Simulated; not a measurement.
Relaxation of CH2FOSi (6 atoms, charge 0, multiplicity 2), to a largest force component of 0.015 eV/Å in at most 40 steps.

These are results of UKS PBE0-D4/6-31G* in the program, not measurements.

```xyz
6
Properties=species:S:1:pos:R:3:forces:R:3
C -0.475 1.325 -0.553 0.20 -0.53 0.15
Si -0.166 -0.353 -0.103 -0.29 0.02 -0.15
O 1.025 -0.669 0.935 0.26 -0.62 0.29
F -0.633 -1.876 -0.340 -0.22 0.40 -0.27
H -1.299 1.534 -1.236 -0.19 0.06 -0.14
H 1.549 0.039 1.296 0.24 0.67 0.12
```

Where does it end, and by what steps?

The run converged. After 13 steps the energy has fallen by 0.403 eV; C1 moved furthest, 0.45 Å.

| step | energy less start (eV) | largest force component (eV/Å) | accepted |
| --- | --- | --- | --- |
| 0 | 0.0000 | 0.666 | yes |
| 1 | -0.0372 | 0.347 | yes |
| 2 | -0.1340 | 1.292 | yes |
| 3 | -0.2173 | 1.614 | yes |
| 4 | -0.2914 | 1.403 | yes |
| 5 | -0.2693 | 0.908 | no |
| 6 | -0.3614 | 0.601 | yes |
| 7 | -0.3917 | 0.406 | yes |
| 8 | -0.4010 | 0.143 | yes |
| 9 | -0.4020 | 0.191 | yes |
| 10 | -0.4029 | 0.051 | yes |
| 11 | -0.4032 | 0.018 | yes |
| 12 | -0.4032 | 0.021 | yes |
| 13 | -0.4032 | 0.012 | yes |

```xyz
6
Properties=species:S:1:pos:R:3
C -0.567 0.985 -0.839
Si -0.184 -0.418 -0.007
O 1.079 -0.654 1.006
F -0.609 -1.887 -0.449
H -1.223 1.817 -1.029
H 1.502 0.156 1.317
```

Run time: 33 s on 1 CPU thread of a shared host.
